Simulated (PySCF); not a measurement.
**State search for GaAt⁺**

Unrestricted PBE0; Ga cc-pVDZ-PP with ECP10, At cc-pVDZ-PP with ECP60; scalar-relativistic core potentials (PySCF 2.14). Outer shells of the fragments: Ga+ 3d10 4s2; At 5d10 6s2 6p5.

Followed along the bond (rough minima from three points):

```tsv
2Ms+1	unpaired	⟨S²⟩ at the start	R at minimum (Å)	Te (eV)
2	π ↑	0.75	3.19	0.00
2	σ ↑	0.76	2.62	0.11
4	σ ↑, π ↑↑	3.76	2.84	3.87
```

Solutions found at the starting distance of 2.730 Å, counted from the lowest of them; the search is not exhaustive and high or unbound solutions are not listed, so other states can lie among these:

| 2Ms+1 | unpaired | term | E (eV) | ⟨S²⟩ | ⟨Lz²⟩ | μ (D) |
| --- | --- | --- | --- | --- | --- | --- |
| 2 | σ ↑ | ²Σ⁺ | 0.00 | 0.76 | 0.00 | -6.28 |
| 2 | π ↑ | ²Π | 0.17 | 0.75 | 1.00 | -3.81 |
| 4 | σ ↑, π ↑↑ | mixed | 3.73 | 3.76 | 2.01 | -1.50 |
| 4 | σ ↑, π ↑↑ | mixed | 3.87 | 3.76 | 2.01 | -1.50 |
| 2 | σ ↑, π ↑↓ | mixed | 4.04 | 1.76 | 2.01 | -1.70 |
| 4 | σ ↑↑, π ↑ | ⁴Π | 5.26 | 3.75 | 1.00 | -1.58 |
| 4 | π ↑↑↑ | ⁴Π | 5.72 | 3.76 | 1.01 | 3.05 |
| 4 | σ ↑↑, π ↑ | ⁴Π | 6.61 | 3.76 | 1.00 | -4.54 |
| 4 | σ ↑↑↑ | ⁴Σ⁺ | 8.31 | 3.77 | 0.00 | -5.28 |

A term symbol is given only where ⟨S²⟩ and ⟨Lz²⟩ are close to those of a pure state; real π, δ and φ orbitals otherwise mix terms. A positive dipole points towards At; it is taken about the centre of mass and depends on that origin.

Problem. Compare the gap between the two lowest followed solutions at the starting distance with the gap between their minima.

Solution. At PBE0 the second solution (doublet, unpaired electrons σ ↑) lies -0.17 eV from the first (doublet, unpaired electrons π ↑) at 2.730 Å and +0.11 eV at the minima; the two curves relax by different amounts, since their minima lie near 2.62 and 3.19 Å.

These are scalar-relativistic numbers at best; spin–orbit coupling would shift them, the dissociation energy most. Counting both spins, an empty level lies below a filled one in some of these solutions, because spin and occupation are held.

Run time: the PySCF run behind this (2 atoms in its input) needed 7.4 s of wall time on one thread of Intel Xeon 6975P-C (Granite Rapids). The host was shared, so the time is rough.
